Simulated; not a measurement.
The numbers below are computed, except where a source is named.
Polarisability of the hassium ion Hs2+, [Rn] 5f14 6d5 7s1, at imaginary frequency. Level of theory: scalar-relativistic Kohn-Sham, LB94 model potential, spin-polarised, spherical densities, finite nucleus; open shells are filled with parallel spins first (spin-orbit coupling, left out, can overturn this in heavy ions); Fermi nuclear charge, rms radius 5.97 fm (estimated from 0.836 A^(1/3) + 0.57 fm) (a radial shooting solver on a logarithmic mesh with Libxc functionals). Response by self-consistent Sternheimer equations with the Hartree and adiabatic LDA kernel, the relativistic mass of each level held fixed and spin-orbit coupling left out.

w (hartree),alpha1(iw) (bohr^3)
0.00266,17.11
0.0143,17.10
0.0360,17.03
0.0697,16.81
0.118,16.29
0.186,15.26
0.280,13.59
0.413,11.33
0.605,8.810
0.892,6.375
1.35,4.256
2.12,2.565
3.59,1.337
6.94,0.5421
17.5,0.1263

Static values: alpha1 = 17.11 bohr^3 (2.536 angstrom^3; uncoupled 29.57). C6 = 148.8, triple-dipole C9 = 1719 atomic units. One-pole (London) frequency 4 C6 / (3 alpha1^2) = 0.678 hartree, against 1.106 for minus the highest occupied eigenvalue.

The calculation behind this took 4.3 s on one thread (processor not recorded).
